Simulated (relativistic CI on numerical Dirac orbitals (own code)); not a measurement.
Electric-dipole transitions in Pa⁶³⁺

Calculated at this level of theory: Dirac-Coulomb-Breit CI, orbitals from a KLI potential per configuration, model QED (radiative potential, 1s self-energy scaled to tabulated hydrogen-like ionisation energies), unscaled Slater integrals (own radial code, finite nucleus).

CI space (outside the closed core [Ne]): 3s2 3p6 3d10, 3s2 3p6 3d9 4s, 3s2 3p6 3d9 4p, 3s2 3p6 3d9 4d, 3s2 3p5 3d10 4s, 3s2 3p6 3d9 4f, 3s2 3p5 3d10 4p, 3s2 3p6 3d8 4s2, 3s2 3p5 3d10 4d, 3s2 3p6 3d8 4s 4p, 3s 3p6 3d10 4s, 3s2 3p6 3d9 5s, 3s2 3p5 3d10 4f, 3s2 3p6 3d8 4s 4d, 3s2 3p6 3d8 4p2, 3s2 3p6 3d9 5p, 3s2 3p5 3d9 4s2, 3s2 3p6 3d8 4p 4d, 3s 3p6 3d10 4p, 3s2 3p6 3d9 5d, 3s2 3p6 3d9 5f, 3s2 3p5 3d9 4s 4p, 3s2 3p6 3d9 5g, 3s2 3p6 3d8 4d2, 3s 3p6 3d10 4d, 3s2 3p5 3d9 4s 4d, 3s2 3p5 3d9 4p2, 3s2 3p4 3d10 4s2, 3s 3p6 3d9 4s2, 3s2 3p5 3d10 5s, 3s2 3p6 3d9 6s, 3s 3p6 3d10 4f, 3s2 3p5 3d9 4p 4d, 3s2 3p6 3d9 6p, 3s2 3p5 3d10 5p, 3s2 3p6 3d9 6d. Levels of other configurations are missing.

| λ vac (nm) | Lower | Upper | A (s⁻¹) | log gf | S velocity/length |
| --- | --- | --- | --- | --- | --- |
| 0.25313 | 3s2 3p6 3d10 1S_0 [1] | 3s2 3p6 3d9 5f 1P°_1 [129] | 3.67e+14 | 0.02 | 0.94 |
| 0.30691 | 3s2 3p6 3d10 1S_0 [1] | 3s2 3p5 3d10 4d 1P°_1 [70] | 3.15e+14 | 0.13 | 0.98 |
| 0.32912 | 3s2 3p6 3d10 1S_0 [1] | 3s2 3p6 3d9 4f 1P°_1 [59] | 1.02e+15 | 0.70 | 0.95 |
| 0.34375 | 3s2 3p6 3d10 1S_0 [1] | 3s2 3p6 3d9 4f 3D°_1 [51] | 6.22e+14 | 0.52 | 0.95 |
| 0.77898 | 3s2 3p6 3d9 4d 3G_4 [19] | 3s2 3p6 3d9 5f 3H°_5 [120] | 4.14e+13 | 0.62 | 0.98 |
| 0.80541 | 3s2 3p6 3d9 4d 3G_5 [25] | 3s2 3p6 3d9 5f 3H°_6 [124] | 4.47e+13 | 0.75 | 0.99 |
| 0.89679 | 3s2 3p6 3d9 4f 3H°_4 [52] | 3s2 3p6 3d9 5g 3I_5 [165] | 7.75e+13 | 1.01 | 0.99 |
| 0.89757 | 3s2 3p6 3d9 4f 3H°_5 [42] | 3s2 3p6 3d9 5g 3I_6 [136] | 7.73e+13 | 1.08 | 0.99 |
| 0.90069 | 3s2 3p6 3d9 4f 3G°_4 [45] | 3s2 3p6 3d9 5g 3H_5 [139] | 6.52e+13 | 0.94 | 0.99 |
| 0.90576 | 3s2 3p6 3d9 4f 3H°_6 [46] | 3s2 3p6 3d9 5g 3I_7 [141] | 7.89e+13 | 1.16 | 0.99 |
| 0.90743 | 3s2 3p6 3d9 4f 3H°_5 [56] | 3s2 3p6 3d9 5g 3I_6 [168] | 7.88e+13 | 1.10 | 0.99 |
| 0.90926 | 3s2 3p6 3d9 4f 3F°_4 [48] | 3s2 3p6 3d9 5g 3G_5 [147] | 6.51e+13 | 0.95 | 0.99 |
| 0.91007 | 3s2 3p6 3d9 4f 3G°_4 [58] | 3s2 3p6 3d9 5g 3H_5 [171] | 7.29e+13 | 1.00 | 0.99 |
| 0.91070 | 3s2 3p6 3d9 4f 3G°_5 [49] | 3s2 3p6 3d9 5g 3H_6 [146] | 7.07e+13 | 1.06 | 0.99 |
| 2.4189 | 3s2 3p6 3d9 4p 3F°_2 [8] | 3s2 3p6 3d9 4d 3G_3 [31] | 3.76e+12 | 0.36 | 1.02 |
| 2.4223 | 3s2 3p6 3d9 4p 3F°_3 [5] | 3s2 3p6 3d9 4d 3G_4 [19] | 3.73e+12 | 0.47 | 1.02 |
| 2.7104 | 3s2 3p6 3d9 4s 3D_3 [2] | 3s2 3p6 3d9 4p 3D°_3 [13] | 1.61e+12 | 0.09 | 0.98 |
| 2.7504 | 3s2 3p6 3d9 4s 3D_2 [7] | 3s2 3p6 3d9 4p 3F°_3 [16] | 2.75e+12 | 0.34 | 1.04 |
| 2.7526 | 3s2 3p6 3d9 4s 3D_3 [2] | 3s2 3p6 3d9 4p 3F°_4 [10] | 2.73e+12 | 0.45 | 1.04 |
| 4.6529 | 3s2 3p6 3d9 4p 3F°_4 [10] | 3s2 3p6 3d9 4d 3G_5 [25] | 6.79e+11 | 0.38 | 1.05 |

Terms are leading LS components. Brackets give the number of a level in order of energy, since labels repeat. The list gives strong lines, with weight on those to low levels, among the lowest 400 of 2285 levels, so that lines to higher ones, which can be the strongest, are missing. Levels whose partners in the same complex of configurations lie outside the list can be far off, and so can their lines. Rates are taken at the computed energies, electric ones in the length gauge. A velocity-to-length ratio far from 1 marks an uncertain rate.

At this charge energies of transitions that change n are usually good to better than 1 %, and those within a shell (Δn = 0) to a few per cent.

LS names give the leading component of a level, which can be under half, so a name can repeat, a term be missing and a line seem to break the LS rules.

Time and hardware: the run behind this took 3.7 s of wall time on one thread (processor not recorded).
